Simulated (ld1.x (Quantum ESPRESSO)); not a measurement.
Pseudopotential generation for Se: PAW, PBE, scalar-relativistic.

```json
{
  "Element": "selenium",
  "Generator": "ld1.x (Quantum ESPRESSO) 7.5",
  "Type": "PAW",
  "Functional": "PBE",
  "Relativity": "scalar-relativistic",
  "Frozen core": "[Ar] 3d10",
  "Valence charge": "6",
  "Reference configuration": "4s2 4p4",
  "Partial waves": "4s (bound): rcut 1.10, rcutus 1.30 bohr; 4s channel at 2.4 Ry: rcut 1.10, rcutus 1.30 bohr; 4p (bound): rcut 0.50, rcutus 0.65 bohr; 4p channel at 2 Ry: rcut 0.50, rcutus 0.65 bohr; 4d channel at -0.2 Ry: rcut 1.00, rcutus 1.30 bohr",
  "Local potential": "all-electron potential smoothed inside 0.65 bohr (lloc = -1)",
  "Core correction": "Bessel-smoothed model core inside 0.55 bohr",
  "Augmentation charge": "BG, radius 0.40 bohr"
}
```

All-electron outer shells of the reference configuration (PBE, scalar-relativistic, ld1.x):

| shell | level (eV) | outermost node (bohr) | outermost maximum (bohr) |
| --- | --- | --- | --- |
| 3p | -152.98 | 0.21 | 0.50 |
| 3d | -53.12 | – | 0.45 |
| 4s | -17.29 | 0.70 | 1.51 |
| 4p | -6.51 | 0.74 | 1.82 |

(1) Is a potential produced?

Answers

(1) No. ld1.x (Quantum ESPRESSO) 7.5 stopped with "compute_chi: chi too large beyond r_c": the function χ = (ε − T − V_loc)φ does not vanish beyond the cutoff radius. The 4p radius of 0.65 bohr lies inside the outermost node of the all-electron wave at 0.74 bohr.

Run time: the run behind this lasted 0.09 s of wall time on one thread (processor not recorded).
